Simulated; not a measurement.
A set of 12 reactions (atomization), with CCSD(T)/CBS values in kJ/mol:

```tsv
reaction	ΔE
`C=C=C(O)F` → 3 C• + F• + 3 H• + O•	3383.4
`[SH][SbH2]` → 3 H• + S• + Sb•	1166.1
`CC(F)(Cl)Cl` → 2 C• + 2 Cl• + F• + 3 H•	2843.0
`N1[SiH2]OP1` → 4 H• + N• + O• + P• + Si•	2723.0
`NB[SiH2][SeH]` → B• + 6 H• + N• + Se• + Si•	3241.8
`F[Si]1(F)CCN1` → 2 C• + 2 F• + 5 H• + N• + Si•	4573.0
`Cl[SiH2]O[SiH](Cl)Cl` → 3 Cl• + 3 H• + O• + 2 Si•	3164.7
`O[CH2][Al]1[BH][CH2]1` → Al• + B• + 2 C• + 6 H• + O•	3899.2
`Cl[SiH][SiH2]Cl`• → 2 Cl• + 3 H• + 2 Si•	1973.7
`N=[CH][GaH][OH]` → C• + Ga• + 4 H• + N• + O•	2747.5
`N[SiH]S[SiH2]N`• → 7 H• + 2 N• + S• + 2 Si•	3903.9
`N=C(N)F` → C• + F• + 3 H• + 2 N•	2679.8
```

Gas-phase electronic energies from the program, PBE0-D4/def2-TZVP geometries. CCSD(T)/CBS is the MP2 limit (def2-TZVPP, def2-QZVPP) plus CCSD(T) − MP2 in def2-TZVPP, frozen cores. This one scheme is used for every species, atoms too. Functionals use def2-TZVPP. No spin–orbit coupling; open shells (•) take unrestricted orbitals. Spin–orbit coupling would lower the free atoms: a little for Al, B, C, Cl, F, O, S, Si; clearly for Ga, Se. def2 core potentials past Kr. For Ga, Sb, Se outer-core shells are correlated without core-valence functions, so the limit isn't a true one: a few kJ/mol of doubt a bond, and 10 to 20 or more in all where bonds break to atoms. Scalar relativity is left out up to krypton. Each species was taken in one conformer, which may not be the lowest. Close contacts that the SMILES don't draw, and that count in the energies: H···Al 1.99 Å in `O[CH2][Al]1[BH][CH2]1`.

(1) Give the mean, mean absolute and largest difference (level minus CCSD(T)/CBS, kJ/mol) for: PBE-D4, r2SCAN-D4, PBE0-D4, ωB97X-V, PBE0, HF/def2-TZVPP, MP2/def2-TZVPP, SCS-MP2/def2-TZVPP, CCSD/def2-TZVPP, CCSD(T)/def2-TZVPP, HF/def2-QZVPP, MP2/def2-QZVPP, SCS-MP2/def2-QZVPP, CCSD/CBS(def2). (Estimate.)

The largest T1 diagnostic in the set is 0.018, for Al• (customary mark 0.045).

CCSD(T)/CBS is a level of theory with its own doubt, and the functionals carry their triple-zeta basis error, so these figures describe this set and don't rank the functionals.

Answers

(1) Computed: 
```csv
level,mean,mean absolute,largest
PBE-D4,67.7,70.5,174.5
r2SCAN-D4,8.8,16.9,45.0
PBE0-D4,-0.5,24.7,49.0
ωB97X-V,16.2,16.4,35.3
PBE0,-17.0,33.2,-75.9
HF/def2-TZVPP,-907.9,907.9,-1260.6
MP2/def2-TZVPP,-35.7,39.8,-104.2
SCS-MP2/def2-TZVPP,-52.9,52.9,-86.2
CCSD/def2-TZVPP,-150.5,150.5,-202.7
CCSD(T)/def2-TZVPP,-96.6,96.6,-140.7
HF/def2-QZVPP,-901.4,901.4,-1248.6
MP2/def2-QZVPP,22.0,38.3,73.2
SCS-MP2/def2-QZVPP,11.4,17.6,31.8
CCSD/CBS(def2),-54.0,54.0,-74.6
```

Wall times of runs on species here (5 to 12 atoms): PBE-D4/def2-TZVPP single point (12 runs), 1.1 to 6 s each on 2 to 4 threads, plus one NVIDIA H100 GPU for 2 of the runs; r2SCAN-D4/def2-TZVPP single point (12 runs), 1.9 to 7 s each on 2 to 4 threads, plus one NVIDIA H100 GPU for 2 of the runs; PBE0-D4/def2-TZVP relaxation (12 runs), 9 to 59 s each on 2 to 4 threads, plus one NVIDIA H100 GPU for 2 of the runs; PBE0-D4/def2-TZVP vibrational analysis (8 runs), 34 s to 5.1 min each on 2 to 4 threads. They ran on various AMD EPYC, Arm Neoverse and Intel Xeon processors (where recorded). Some hosts and some GPUs were shared with other jobs. The program was a development build.
